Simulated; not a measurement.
## One elementary step

Start structure (C2H10Si2, singlet), relaxed at PBE0-D4/def2-TZVP:

Si1  (-0.571, 0.221, 1.056)
C2  (0.171, -1.332, 0.293)
C3  (1.459, -1.079, -0.483)
H4  (1.297, -0.393, -1.319)
H5  (0.398, 0.827, 2.015)
H6  (-1.809, -0.116, 1.817)
Si7  (-1.108, 1.819, -0.570)
H8  (0.347, -2.049, 1.102)
H9  (-0.585, -1.787, -0.356)
H10  (1.868, -2.005, -0.894)
H11  (2.229, -0.636, 0.155)
H12  (0.107, 2.272, -1.302)
H13  (-2.056, 1.247, -1.567)
H14  (-1.746, 3.012, 0.051)
(Å)

The step: C₂H₁₀Si₂ (CC[SiH2][SiH3]) → Si₂H₆ ([SiH3][SiH3]) + C₂H₄ (C=C); bonds formed: Si1–H4; bonds broken: Si1–C2, C3–H4. Computed with an electronic-structure code (basis: def2-TZVPP and def2-QZVPP); correlated methods freeze the cores. Extrapolation: Hartree–Fock as exp(−7.88 √X), correlation as X^−2.97. Energies below are by CCSD(T) at an estimated basis limit (MP2 extrapolated from triple and quadruple zeta, plus CCSD(T) − MP2 in triple zeta).

(1) What are the electronic barrier and the energy of the step, from the start structure to the end structure? (An estimate is asked for; the value comes from the calculation.)

T1 diagnostic: at most 0.017.

Answers

(1) By the calculation: Barrier 3.541 eV; step energy 1.327 eV (uphill); reverse barrier, their difference, 2.214 eV. Barrier and step energy count from the start structure, the reverse barrier from the end structure.

The saddle point: One imaginary mode of 1004i cm⁻¹.
```csv
pair,start (Å),saddle (Å),end (Å)
Si1–H4,3.08,1.62,1.49
Si1–C2,1.88,2.22,3.84
C3–H4,1.09,1.61,3.34
```

Zero-point energy (harmonic, PBE0-D4): ZPE is 2.910 eV at the start and 2.772 eV at the saddle, so the barrier goes from 3.541 to 3.404 eV.

Labels in which every atom is bracketed show which atoms are joined, not bond orders.

For scale, one of the runs: CCSD(T)/def2-TZVPP, 286 basis functions, launched by `dft run in.yaml --threads 8 --pin off --events-out ev --progress --plain --max-ram 19148MiB`. Hardware: 8 CPU threads of an Intel Xeon Platinum 8488C, shared host. Wall time 48 s; peak host memory 8.2 GiB.
